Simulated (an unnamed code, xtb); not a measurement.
C6H6Se: 7 structures ranked

7 gas-phase structures of C6H6Se, from a drawn sample of its isomers (lower ones may exist). Each was relaxed with GFN2-xTB; where two conformers were screened, the lower at r2SCAN-D4/def2-SVP is listed:

A. `C=C1C=C[Se]C1=C`, a singlet
B. `C#CC1=C[Se]CC1`, a singlet
C. `C#CC1=CC[Se]C1`, a singlet
D. `C=C1C=CC(=C)[Se]1`, a singlet
E. `C=C1C=C[Se]C=C1`, a singlet
F. `C#C[C@@H]1C=CC[Se]1`, a singlet
G. `C=Cc1ccc[se]1`, a singlet

Task: Estimate their order in r2SCAN-D4/def2-SVP energy at these geometries, lowest first.

Result: Calculated order at r2SCAN-D4/def2-SVP: G (0.0), E (33.5), D (35.7), A (59.8), B (143.4), C (148.6), F (177.6) kJ/mol. Less than 1 kcal/mol parts E and D, so the order within that pair means little.

Energies above the lowest of each column, in kJ/mol; the last columns are at PBE-D3(BJ)/def2-SVP geometries and were run for some of them only (a dash: not run or not comparable):

```json
{"structure": "G", "GFN2-xTB": "0.0", "HF/STO-3G": "0.0", "r2SCAN-D4/def2-SVP": "0.0", "PBE-D3(BJ)/def2-SVP": "0.0", "CCSD(T)/def2-SVP + ΔMP2/def2-TZVPP": "0.0"}
{"structure": "E", "GFN2-xTB": "32.5", "HF/STO-3G": "30.1", "r2SCAN-D4/def2-SVP": "33.5", "PBE-D3(BJ)/def2-SVP": "32.4", "CCSD(T)/def2-SVP + ΔMP2/def2-TZVPP": "36.3"}
{"structure": "D", "GFN2-xTB": "36.8", "HF/STO-3G": "32.1", "r2SCAN-D4/def2-SVP": "35.7", "PBE-D3(BJ)/def2-SVP": "35.5", "CCSD(T)/def2-SVP + ΔMP2/def2-TZVPP": "34.2"}
{"structure": "A", "GFN2-xTB": "43.4", "HF/STO-3G": "42.8", "r2SCAN-D4/def2-SVP": "59.8", "PBE-D3(BJ)/def2-SVP": "57.9", "CCSD(T)/def2-SVP + ΔMP2/def2-TZVPP": "–"}
{"structure": "B", "GFN2-xTB": "90.0", "HF/STO-3G": "57.0", "r2SCAN-D4/def2-SVP": "143.4", "PBE-D3(BJ)/def2-SVP": "–", "CCSD(T)/def2-SVP + ΔMP2/def2-TZVPP": "–"}
{"structure": "C", "GFN2-xTB": "94.6", "HF/STO-3G": "58.1", "r2SCAN-D4/def2-SVP": "148.6", "PBE-D3(BJ)/def2-SVP": "–", "CCSD(T)/def2-SVP + ΔMP2/def2-TZVPP": "–"}
{"structure": "F", "GFN2-xTB": "115.9", "HF/STO-3G": "88.0", "r2SCAN-D4/def2-SVP": "177.6", "PBE-D3(BJ)/def2-SVP": "–", "CCSD(T)/def2-SVP + ΔMP2/def2-TZVPP": "–"}
```

Every level run on G puts it lowest or level with the lowest. CCSD(T)/def2-SVP + ΔMP2/def2-TZVPP orders those it was run on as G (0.0), D (34.2), E (36.3) kJ/mol. Less than 1 kcal/mol parts D and E, so the order within that pair means little. Flexible structures stand in one conformer each, not always the lowest. Frequencies (GFN2-xTB) were run for D, E, G alone. ΔMP2 is the change of the MP2 energy from the smaller to the larger basis.

Over these structures GFN2-xTB departs from r2SCAN-D4/def2-SVP by 25.6 kJ/mol on average once a common shift is removed. The r2SCAN-D4/def2-SVP energy: about 1.8 s on a shared host (unnamed code).

Hardware used for the timed runs behind this: 4 threads of Intel Xeon Platinum 8175M (Skylake/Cascade Lake). The machines were shared, and the unnamed code was a development build.
